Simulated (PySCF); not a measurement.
A geometry optimisation on Rh(C5H4Cl)(CO)2, `[O+]#[C-]->[Rh+]1234(<-[C-]#[O+])<-[cH]5[cH]->1[cH]->2[c-]->3(Cl)[cH]->45`.

Method: PBE0-D3(BJ)/def2-SVP geometry optimisation, gas phase, def2 core potentials past Kr (PySCF 2.14.0). Start geometry: GFN2-xTB. A driver script takes a list of jobs; this job's settings line and coordinates (Å) are shown.

Input:
```
{"job": {"xc": "PBE0", "basis": "def2-SVP", "d3": "d3bj", "grid": 1, "maxiter": 30, "shake": 0.03, "kind": "geom"}, "charge": 0, "multiplicity": 1}
Rh     0.113050    -0.088260    -0.867560
C     -1.162230    -0.035220     1.000950
Cl    -2.913460    -0.072710     1.259040
C     -0.259630     1.176080     1.055520
C      0.979710     0.741500     0.990520
C      1.018050    -0.659840     1.022690
C     -0.264060    -1.167360     1.093610
H     -0.694400     2.182030     1.200690
H      1.839410     1.420960     1.215730
H      1.913810    -1.271800     1.210210
H     -0.640130    -2.184590     1.289900
C      1.364630    -0.026480    -2.176710
O      2.041220    -0.009900    -3.064130
C     -1.305840    -0.015230    -2.171770
O     -2.062890    -0.065260    -3.014690
```

Output:
```
step   0  E = -989.30218418  max force = 0.131225
step   1  E = -989.32933069  max force = 0.021739
step   2  E = -989.33318251  max force = 0.009958
step   3  E = -989.33458018  max force = 0.008229
step   4  E = -989.33496424  max force = 0.004121
step   5  E = -989.33508945  max force = 0.001598
step   6  E = -989.33513001  max force = 0.001251
step   7  E = -989.33515227  max force = 0.000838
step   8  E = -989.33516522  max force = 0.000636
step   9  E = -989.33517411  max force = 0.000472
step  10  E = -989.33518090  max force = 0.000555
step  11  E = -989.33518734  max force = 0.000643
step  12  E = -989.33519332  max force = 0.000478
step  13  E = -989.33519711  max force = 0.000315
optimisation converged
```

Energies in Eh; «max force» is the largest Cartesian gradient component in Eh/bohr.

Task: Give the first gradient maximum in eV/Å.

Result: With 1 Eh/bohr = 51.422 eV/Å, 6.748 eV/Å.

Summary of the converged run: final energy -989.33520 Eh after 13 steps; dipole 2.52 D.

Task: Where do the atoms end?

Result: 0.100 Å rms from the input after alignment:
```
atom  x, y, z in Å
Rh1    0.0422   -0.0035   -0.8379
C2    -1.1475   -0.0586    1.0596
Cl3   -2.8628   -0.1337    1.1669
C4    -0.3805    1.1522    1.1151
C5     0.9734    0.7623    1.0819
C6     1.0373   -0.6802    1.0715
C7    -0.2774   -1.1936    1.1106
H8    -0.7843    2.1611    1.1508
H9     1.8307    1.4335    1.0932
H10    1.9519   -1.2713    1.0796
H11   -0.5874   -2.2350    1.1457
C12    1.3500   -0.0004   -2.1453
O13    2.1692   -0.0002   -2.9456
C14   -1.2651   -0.0038   -2.1505
O15   -2.0823   -0.0050   -2.9517
```

Task: How long does this job take on one thread, Intel Xeon Platinum 8488C (x86_64), shared host with 192 logical CPUs at a one-minute load of 43? And the peak memory of the process?

Result: About 5.6 min, with 0.94 GiB resident at the peak, the Python interpreter and its libraries included.
Labels such as C1 count atoms from 1, the log's own numbers from 0.
